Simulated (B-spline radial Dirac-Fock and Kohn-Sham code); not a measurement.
## Satellites and hypersatellites of the K lines of Th⁴⁺

System: the Th⁴⁺ ion, 1s2 2s2 2p6 3s2 3p6 3d10 4s2 4p6 4d10 4f14 5s2 5p6 5d10 6s2 6p6, inside a Watson sphere of charge -4 and radius 2.2 Å (a model of the Madelung potential; inside it an electron's potential energy is raised by 26.2 eV).

Input of the calculation (task.json; shells as n, l, electrons):

```json
{"items": [{
  "Z": 90,
  "q": 4,
  "cfg": [[1, 0, 2], [2, 0, 2], [2, 1, 6], [3, 0, 2], [3, 1, 6], [3, 2, 10], [4, 0, 2], [4, 1, 6], [4, 2, 10], [4, 3, 14], [5, 0, 2], [5, 1, 6], [5, 2, 10], [6, 0, 2], [6, 1, 6]],
  "A": 232,
  "rrms": 5.7848,
  "watson": [-4, 2.2],
  "do": ["binding", "quiet", "double"]
}]}
```

Launch: `python xray_run.py task.json out`

Model: ΔSCF Dirac-Fock with Breit, self-energy and vacuum polarisation, finite nucleus, configuration average. Program: a radial finite-basis atomic code. Each two-hole energy is an average over J within one jj subconfiguration, not an observable level; in light atoms, where LS coupling holds, the j-resolved values are not observed lines, and for a K spectator the Kα1 hypersatellite is nearly forbidden. Correlation energy is missing from these numbers.

Lines without a spectator: Kα2 (K-L2) 89949.6 eV, Kα1 (K-L3) 93342.2 eV, Kβ3 (K-M2) 104804.6 eV, Kβ1 (K-M3) 105588.7 eV. Shifts in eV with one spectator hole (a dash: not computed, or left out as unreliable):

```csv
spectator hole,Kα2,Kα1,Kβ3,Kβ1
K (1s),+1347.4,+1507.3,+1761.9,+1800.3
L2 (2p1/2),+187.8,+270.1,–,+471.3
L3 (2p3/2),+110.2,+132.9,+300.5,–
M2 (3p1/2),–,+45.9,+79.0,+94.7
M3 (3p3/2),+18.33,–,+56.3,+59.2
M4 (3d3/2),+5.27,+2.59,–,–
M5 (3d5/2),-1.08,+4.41,–,–
```
